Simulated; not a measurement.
A set of 12 reactions (ligand exchange), with CCSD(T)/CBS values in kJ/mol:

```
                                                                    reaction      ΔE
          `[CH3][AlH][SiH2][SnH3]` + CH₃OH → `CO[SiH2][AlH][CH3]` + `[SnH4]`   -29.4
               `F[SiH2]O[SiH2]F` + `BC(=C)O` → `BC(=C)O[SiH2]F` + `O[SiH2]F`    29.3
                    `[BH2][Ga]([BH2])[F]` + `CCN` → `BNCC` + `[BH2][GaH][F]`  -171.1
                               `[OH][SnH2][Cl]` + HI → `[Cl][SnH2][I]` + H₂O   -93.2
                   `BN(CC)[SiH2]Cl` + `OC(F)Cl` → `BOC(F)Cl` + `CCN[SiH2]Cl`    12.7
`[OH][Mo]([F])([F])(=[S])[Cl]` + HCl → `[OH][Mo]([F])(=[S])([Cl])[Cl]` + H–F    -1.4
                      `[NH2][Y]([F])[Cl]` + NH₃ → `[NH2][Y]([NH2])[F]` + HCl   141.1
                `O[SiH2][SiH2][SeH]` + H₂Se → `[SeH][SeH]` + `O[SiH2][SiH3]`    70.5
 `[F][Al]([F])[Zn][O][SiH3]` + CH₃SH → `C[S][Al]([F])[F]` + `[SiH3][O][ZnH]`   -52.1
               `[CH3][AlH][c]1ccccc1` + `BO` → `B[O][AlH][CH3]` + `c1ccccc1`  -135.7
                                `CB(C)[SiH2]N` + HCl → `CB(C)Cl` + `N[SiH3]`  -132.6
     `C=C(C)[SiH2][SiH3]` + `CN[SiH3]` → `CN([SiH3])[SiH3]` + `C=C(C)[SiH3]`   -52.4
```

Gas-phase electronic energies from the program, PBE0-D4/def2-TZVP geometries. CCSD(T)/CBS adds triple-zeta CCSD(T) − MP2 to the extrapolated MP2 energy (def2 sets, frozen cores). This one scheme is used for every species. DFT in def2-TZVPP. B3LYP here is the variant with VWN-RPA as its local correlation; programs differ in this. def2 core potentials past Kr. For Ga, I, Mo, Se, Sn, Y outer-core shells are correlated without core-valence functions, which leaves a few kJ/mol of doubt a bond. Scalar relativity is left out up to krypton. Each species was taken in one conformer, which may not be the lowest.

(1) Give the mean, mean absolute and largest difference (level minus CCSD(T)/CBS, kJ/mol) for: PBE-D4, PBE0-D4, B3LYP-D4, ωB97X-V, PBE, r2SCAN, B3LYP, HF/def2-TZVPP, SCS-MP2/def2-TZVPP, CCSD/def2-TZVPP, CCSD(T)/def2-TZVPP, HF/def2-QZVPP, MP2/def2-QZVPP, HF/CBS(def2). (An estimate is asked.)

The largest T1 diagnostic in the set is 0.024, for `[OH][Mo]([F])([F])(=[S])[Cl]` (customary mark 0.02).

CCSD(T)/CBS is a level of theory with its own doubt, and the functionals carry their triple-zeta basis error, so these figures describe this set and don't rank the functionals.

Results:

(1) Computed: 
| level | mean | mean absolute | largest |
| --- | --- | --- | --- |
| PBE-D4 | 4.5 | 7.7 | 21.1 |
| PBE0-D4 | 3.0 | 4.5 | 15.6 |
| B3LYP-D4 | -0.9 | 5.1 | 13.8 |
| ωB97X-V | 1.4 | 5.5 | 24.4 |
| PBE | 4.7 | 8.1 | 23.1 |
| r2SCAN | 0.9 | 5.9 | 20.0 |
| B3LYP | -0.5 | 9.0 | 22.2 |
| HF/def2-TZVPP | -3.6 | 13.4 | 25.4 |
| SCS-MP2/def2-TZVPP | -4.0 | 5.9 | -12.7 |
| CCSD/def2-TZVPP | 0.1 | 4.1 | 12.4 |
| CCSD(T)/def2-TZVPP | 0.3 | 3.6 | 13.3 |
| HF/def2-QZVPP | -4.1 | 14.3 | -25.6 |
| MP2/def2-QZVPP | -4.7 | 5.9 | -23.0 |
| HF/CBS(def2) | -4.1 | 14.4 | -25.8 |

Wall-clock times of runs on species here (2 to 17 atoms): PBE-D4/def2-TZVPP single point (46 runs), 0.2 to 13 s each on 2 to 8 threads, plus one NVIDIA H100 GPU for 3 of the runs; wB97X-V/def2-TZVPP single point (46 runs), 0.4 to 32 s each on 2 to 8 threads, plus one NVIDIA H100 GPU for 3 of the runs; PBE0-D4/def2-TZVP relaxation (46 runs), 0.65 s to 4.5 min each on 2 to 8 threads, plus one NVIDIA H100 GPU for 3 of the runs; PBE0-D4/def2-TZVP vibrational analysis (39 runs), 0.8 s to 6.5 min each on 2 to 8 threads, plus one NVIDIA H100 GPU for one of the runs. They ran on various AMD EPYC, Arm Neoverse and Intel Xeon processors (where recorded). Some hosts and some GPUs were shared, so the times are rough. The program was a development build.
